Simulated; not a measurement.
Consider the formal exchange of groups at a B–N bond: `NB(N)CO` + `[SeH]C1CO1` → `NB([SeH])CO` + `NC1CO1`.

Gas-phase electronic energies from the program, PBE0-D4/def2-TZVP geometries. CCSD(T)/CBS adds triple-zeta CCSD(T) − MP2 to the extrapolated MP2 energy (def2 sets, frozen cores). DFT in def2-TZVPP. B3LYP here is the variant with VWN-RPA as its local correlation; programs differ in this. For Se outer-core shells are correlated without core-valence functions, which leaves a few kJ/mol of doubt a bond. Scalar relativity is left out up to krypton. Each species was taken in one conformer, which may not be the lowest.

(1) Is it downhill or uphill in electronic energy at CCSD(T)/CBS, and by how much? (Estimate.)

(2) What do these levels give: r2SCAN-D4, B3LYP, CCSD/def2-TZVPP, CCSD(T)/def2-TZVPP, HF/def2-QZVPP, MP2/def2-QZVPP? (Best estimate.)

Largest T1 diagnostic among the species: 0.011.

Results:

(1) The program gave: Uphill: ΔE = +14.9 kJ/mol.

(2) The program gave: r2SCAN-D4 13.9, B3LYP 20.4, CCSD/def2-TZVPP 16.4, CCSD(T)/def2-TZVPP 15.3, HF/def2-QZVPP 18.9, MP2/def2-QZVPP 15.7 kJ/mol.

Wall times of runs on species here (8 to 12 atoms): PBE0-D4/def2-TZVPP single point (4 runs), 1.5 to 3.5 s each; CCSD(T)/def2-TZVPP single point (4 runs), 42 s to 4.9 min each. They ran on 2 to 4 threads of various AMD EPYC and Arm Neoverse processors. The hosts were shared, so the times are rough. The program was a development build.
